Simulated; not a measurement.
ISn, doublet, at a GFN2-xTB geometry (such geometries of metal compounds can be far from the true shape) (the spin is typed, not shown lowest) (all electrons, no relativity).

Input for the program:
Input:
```yaml
crystal:
  periodic: [false, false, false]
  atoms:
    - {symbol: Sn, position_ang: [-0.00000000, -0.00000000, -1.39442545]}
    - {symbol: I, position_ang: [0.00000000, 0.00000000, 1.31549570]}
basis:
  gaussian:
    orbitals: 3-21G.json
hamiltonian:
  xc: cam_b3lyp
magnetization: {spin_polarized: true, initial_magnetization: 1}
```
The basis file holds 3-21G in the JSON format of the Basis Set Exchange.

Task: What does this run give for the total energy, number of basis functions, <S^2>?

Result: 
| Property | Value |
|---|---|
| total energy | -12890.2731 Eh |
| number of basis functions | 66 |
| <S^2> | 0.751 |
